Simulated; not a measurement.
Consider the isomerisation: `BN=CC` → `BNC=C`.

Program: an electronic-structure code. Geometries: PBE0-D4/def2-TZVP. ΔE: electronic, gas phase. CCSD(T)/CBS adds triple-zeta CCSD(T) − MP2 to the extrapolated MP2 energy (def2 sets, frozen cores). Each species was taken in one conformer, which may not be the lowest.

| level | ΔE (eV) |
| --- | --- |
| HF/def2-TZVPP | -0.30 |
| MP2/def2-TZVPP | -0.25 |

Q: What does CCSD(T)/CBS give? (Estimate.)

A: The calculation gave: -0.25 eV. The listed levels differ from it by -0.05, 0.00 eV.

Q: What do rigid-rotor, harmonic-oscillator terms from PBE0-D4/def2-TZVP frequencies (298.15 K, 1 bar) make of the CCSD(T)/CBS value? (An estimate is asked.)

A: The calculation gave: ΔZPE = +0.06 eV, ΔH = -0.21 eV, ΔS = -11 J/(mol·K), ΔG = -0.18 eV.

Largest T1 diagnostic among the species: 0.015.

In def2-TZVPP, CCSD(T) changes the Hartree–Fock value by +0.07 eV (the triples alone add +0.01 eV) and MP2 changes it by +0.05 eV. From BLYP to BHLYP (50 % exact exchange), in def2-TZVPP and without D4, ΔE moves by −0.15 eV.

CCSD(T)/CBS has its own doubt, a few kJ/mol and more with outer-core shells, so smaller differences from it don't rank the levels.

Wall-clock times of runs on species here (10 atoms): PBE0-D4/def2-TZVPP single point (2 runs), 1.3 to 2 s each; PBE0-D4/def2-TZVP vibrational analysis (2 runs), 56 s to 1.7 min each. They ran on 2 to 4 threads of AMD EPYC 7R43 or Arm Neoverse V2. The hosts were shared, so the times are rough. The program was a development build.
